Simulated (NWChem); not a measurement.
System: C$_{3}$H$_{3}$NOSi; SMILES N#CC1=C[SiH2]O1

```xyz
9

N     -0.0736    -3.0257     0.0000
C     -0.0115    -1.8537     0.0000
C      0.0984    -0.4226     0.0000
C      1.2084     0.3812     0.0000
Si    -0.0355     1.7631     0.0000
O     -1.0695     0.3251     0.0000
H      2.2651     0.0984     0.0000
H     -0.2341     2.5841     1.2366
H     -0.2341     2.5841    -1.2366
```
Atoms are numbered in this order, from 1.

Geometry: optimised at PBE-D3(BJ)/def2-SVP.

Symmetry labels are those of Cs in the frame above (b1 and b2, or b-type labels, depend on it).

Task: List the 6 lowest vertical singlet excitations from PBE/6-31G* (spherical d), full TDDFT (NWChem).

Result: 
```
state  energy (eV)  oscillator strength  symmetry  leading excitation (squared amplitude)
-----  -----------  -------------------  --------  --------------------------------------
S1            4.30                0.001        a"                    HOMO → LUMO+1 (1.00)
S2            4.48                0.076        a'                      HOMO → LUMO (0.94)
S3            5.67                0.004        a"                    HOMO−1 → LUMO (0.94)
S4            5.89                0.000        a"                    HOMO → LUMO+2 (0.98)
S5            6.07                0.055        a'                    HOMO−2 → LUMO (0.67)
S6            6.08                0.000        a"                    HOMO−4 → LUMO (0.73)
```
